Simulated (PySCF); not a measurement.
B3LYP-D3(BJ)/def2-SVP geometry optimisation, gas phase with PySCF 2.14 and geomeTRIC: FeCp(CO)2Et, charge 0, multiplicity 1. Start (GFN2-xTB, shaken):

```
22

Fe    0.5074    0.3742   -0.2425
C    -0.2853   -0.7100    1.7032
C    -0.7133    0.6549    1.6879
C     0.4224    1.4842    1.7249
C     1.5758    0.6392    1.7194
C     1.1486   -0.7200    1.6834
H    -0.9272   -1.5960    1.7654
H    -1.7374    0.9459    1.8115
H     0.4230    2.5443    1.8073
H     2.5854    0.9806    1.8441
H     1.7492   -1.5712    1.7864
C     1.8865    0.2993   -1.2902
O     2.7883    0.2992   -2.0107
C    -0.0835    1.5899   -1.3310
O    -0.4163    2.3847   -2.0757
C    -0.3728   -0.9987   -1.4479
C    -1.8766   -0.8915   -1.4216
H    -0.0501   -1.9585   -0.9931
H    -0.0139   -1.0018   -2.4893
H    -2.2861   -1.7500   -1.9775
H    -2.2583   -0.9412   -0.4178
H    -2.2275   -0.0236   -1.9288
```

```csv
step,E − E(start) / kcal mol⁻¹,largest force / Eh bohr⁻¹
0,0.00,0.03507
1,-8.18,0.02208
2,-11.43,0.01129
3,-12.08,0.00536
4,-12.28,0.00140
5,-12.32,0.00134
6,-12.34,0.00125
7,-12.36,0.00097
8,-12.36,0.00063
9,-12.37,0.00121
10,-12.37,0.00133
11,-12.37,0.00155
12,-12.38,0.00121
13,-12.38,0.00082
14,-12.38,0.00071
15,-12.39,0.00038
```

The optimisation met its thresholds. End point:

```
22

Fe    0.5640    0.3603   -0.1287
C    -0.3388   -0.6357    1.5430
C    -0.7674    0.7176    1.5001
C     0.3966    1.5475    1.6407
C     1.5265    0.7042    1.7489
C     1.0734   -0.6581    1.6791
H    -0.9800   -1.5082    1.4417
H    -1.7934    1.0641    1.3965
H     0.4077    2.6361    1.6455
H     2.5601    1.0291    1.8532
H     1.6999   -1.5462    1.7330
C     2.0427    0.0439   -1.0240
O     3.0163   -0.1674   -1.5968
C    -0.0100    1.5822   -1.2510
O    -0.4007    2.3784   -1.9826
C    -0.3657   -1.0290   -1.3304
C    -1.8824   -0.8939   -1.4063
H    -0.0805   -2.0049   -0.9053
H     0.0522   -1.0015   -2.3498
H    -2.3272   -1.6976   -2.0230
H    -2.3639   -0.9490   -0.4164
H    -2.1910    0.0624   -1.8597
```

Metal–donor distances, start → end: C2 2.364 → 2.145 Å, C3 2.301 → 2.134 Å, C4 2.261 → 2.137 Å, C5 2.250 → 2.138 Å, C6 2.306 → 2.136 Å, C12 1.734 → 1.757 Å, C14 1.735 → 1.756 Å, C16 2.028 → 2.059 Å.

No frequencies were computed, so the end point may be a saddle point.

The job took 8.3 min on one thread of Intel Xeon 6975P-C (shared host), with 235 basis functions and a peak of 1 GiB, launched as `OMP_NUM_THREADS=1 python lf_run.py task.json out`.
